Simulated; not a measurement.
Values are calculated unless marked as measured or tabulated.
All-electron atom: U66+ in [Ar] 3d8 (the NIST ground configuration).

Level of theory: Dirac Kohn-Sham, relativistic LDA (MacDonald-Vosko exchange, VWN5 correlation), spin-unpolarised, spherical densities, finite nucleus; open shells fill j = l - 1/2 first; Fermi nuclear charge, rms radius 5.8571 fm (a radial shooting solver on a logarithmic mesh with Libxc functionals).

Energy parts (hartree):
| part | energy |
|---|---|
| total | -23789.3295 |
| kinetic | 29666.6373 |
| electron-nucleus | -56519.3196 |
| Hartree | 3289.9502 |
| exchange-correlation | -226.5975 |

Orbitals (lengths in bohr, moments of r in powers of bohr; <r^-3> diverges for s and p1/2):
orbital,occ.,eigenvalue (hartree),<r^-3>,<r^2>
1s1/2,2,-4384.628,-,0.0002647
2s1/2,2,-952.0385,-,0.003868
2p1/2,2,-926.1571,-,0.002660
2p3/2,4,-786.6419,35270,0.003802
3s1/2,2,-350.6883,-,0.02373
3p1/2,2,-339.4906,-,0.02114
3p3/2,4,-304.9911,9474,0.02639
3d3/2,4,-288.1417,1704,0.01943
3d5/2,4,-280.8762,1317,0.02080

The highest occupied level is 3d5/2 at -7643.0 eV. For comparison, the ionisation energy in NIST's Atomic Spectra Database is 7730 eV (theoretical). In exact Kohn-Sham theory the highest level is minus the ionisation energy; the functional's error, spin-orbit coupling or QED terms that a run lacks, the filling of open shells and the uncertainty of a tabulated value can all part the two. The density falls to 0.001 e/bohr^3 at r = 0.50 bohr. The electron density at the nucleus is 5.971e+06 e/bohr^3. Summed over all electrons, <r^2> = 0.3850 bohr^2, which gives a Langevin (diamagnetic) susceptibility term of -0.305 x 10^-6 cm^3/mol.

Beside tabulated values, note that spin-unpolarised runs miss the spin-polarisation part of the exchange energy of open shells.

Timing: the run behind this took 0.07 s on one thread (processor not recorded).
